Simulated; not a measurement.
The numbers below are computed, except where a source is named.
Species: Np20+. Configuration: [Xe] 4f14 5d5. Code: a radial shooting solver on a logarithmic mesh with Libxc functionals. Model: non-relativistic Kohn-Sham, PBE, spin-polarised, spherical densities, point nucleus; open shells are filled with parallel spins first (spin-orbit coupling, left out, can overturn this in heavy ions); relativity is left out, which matters for an element this heavy.

Normalised radial functions P(r) = r R(r), r in bohr:

```
   r/bohr * 4f up, o 5p down, + 5d down (the largest magnitude, 1.79, reaches the edge; | marks zero, & curves that meet)
 0.001198                             &
 0.001572                             &
 0.002048                             &
 0.002666                             &
   0.0035                             &
 0.004557                             &o
 0.005981                             &o
 0.007788                             &o
  0.01014                             & o
  0.01331                             &  o
  0.01733                             *+  o
  0.02275                             *+    o
  0.02963                             * +   o
  0.03858                             |*  + o
  0.05063                             |*  o+
  0.06593                             o  *   +
  0.08654                       o     |     * +
   0.1127                    o        |      +  *
   0.1467                       o     | +              *
   0.1926                       +     |  o                   *
   0.2508                 +           |           o              *
   0.3292                    +        |          o              *
   0.4286                           o |+                  *
   0.5582             o               |           * +
   0.7326       o                     |    *               +
    0.954              o              | *             +
    1.252                       o     *       +
     1.63                            o* +
    2.123                             &
```

4f up: eigenvalue -852.09 eV, 0 radial nodes, <r> = 0.338 bohr, 90 % of the charge inside 0.520 bohr. 5p down: eigenvalue -580.84 eV, 3 radial nodes at r = 0.0651, 0.180, 0.418 bohr, <r> = 0.729 bohr, 90 % of the charge inside 1.02 bohr. 5d down (empty): eigenvalue -484.95 eV, 2 radial nodes at r = 0.156, 0.417 bohr, <r> = 0.776 bohr, 90 % of the charge inside 1.10 bohr.

The calculation behind this took 0.24 s (wall time) on one thread (processor not recorded).
